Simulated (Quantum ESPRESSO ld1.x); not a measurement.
Values are calculated unless marked as measured or tabulated.
Ionisation of the lawrencium ion Lr+, [Rn] 5f14 7s2, to Lr2+, [Rn] 5f14 7s1, under several functionals. Scalar-relativistic Kohn-Sham, spin-polarised, spherical densities, point nucleus; open shells are filled with parallel spins first; ld1.x of Quantum ESPRESSO 7.5.

functional                                              E(Lr+) (hartree)  Exc (hartree)  IE (eV)  -e(HOMO) (eV)  <r> HOMO (bohr)  IE error (eV)
LDA (Slater exchange, Perdew-Zunger correlation)              -37531.019       -564.778   14.971         11.781            3.146         +0.431
LDA (Slater exchange, VWN5 correlation)                       -37531.046       -564.805   14.946         11.774            3.146         +0.406
exchange-only LDA                                             -37519.829       -553.494   13.713         10.727            3.195         -0.827
LDA (Slater exchange, Perdew-Wang correlation)                -37531.003       -564.762   14.951         11.774            3.146         +0.411
LDA (Slater exchange, Perdew-Zunger correlation) + SIC        -37561.569       -595.648   14.945         14.397            3.164         +0.405
LDA (Slater exchange, Perdew-Wang correlation) + SIC          -37561.583       -595.662   14.910         14.394            3.164         +0.370

NIST Atomic Spectra Database: 14.54 eV (theoretical). Closest: LDA (Slater exchange, Perdew-Wang correlation) + SIC. The Delta-SCF values span 1.26 eV, the total energies 41.75 hartree. The highest occupied level is 7s.

Beside tabulated values, note that scalar-relativistic runs lack spin-orbit coupling.

Time and hardware: 12 timed runs behind this took 1.4 to 9.1 s of wall time each (median 1.8 s), on one thread (processor not recorded).
